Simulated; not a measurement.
The numbers below are computed, except where a source is named.
These are the eigenvalues of the occupied orbitals of an atom or ion with whole-number occupations (hartree). Code: a radial shooting solver on a logarithmic mesh with Libxc functionals. Model: non-relativistic Kohn-Sham, PBE, spin-polarised, spherical densities, point nucleus.

orbital  eigenvalue
1s up     -3365.037
1s down   -3365.037
2s up     -577.5728
2s down   -577.5727
2p up     -557.8299
2p down   -557.8298
3s up     -142.8869
3s down   -142.8868
3p up     -133.3357
3p down   -133.3356
3d up     -115.4999
3d down   -115.4998
4s up     -34.76728
4s down   -34.76709
4p up     -30.44259
4p down   -30.44240
4d up     -22.40852
4d down   -22.40832
4f up     -11.36304
4f down   -11.36284
5s up      -7.33903
5s down    -7.33856
5p up      -5.74309
5p down    -5.74256
5d up      -3.01084
5d down    -3.01004
6s up      -1.23741
6s down    -1.23453
6p up      -0.82209
6p down    -0.81767
7s up      -0.26538

Which element is it, and in what charge state? The configuration may be excited. Open shells, if any, are filled with parallel spins first.

Answer. Z = 88, radium, charge +1: Ra+ in [Rn] 7s1. The list shows which subshells hold electrons but not how many an open one holds; the 1s level, -3365 hartree, gives Z - s = 82.0 by -(Z - s)^2/2, which with screening narrows Z to a few neighbours, and the depths of the outer levels then fix element, charge and occupations together.

Cost: the calculation behind this took 0.47 s (wall time) on one thread (processor not recorded).
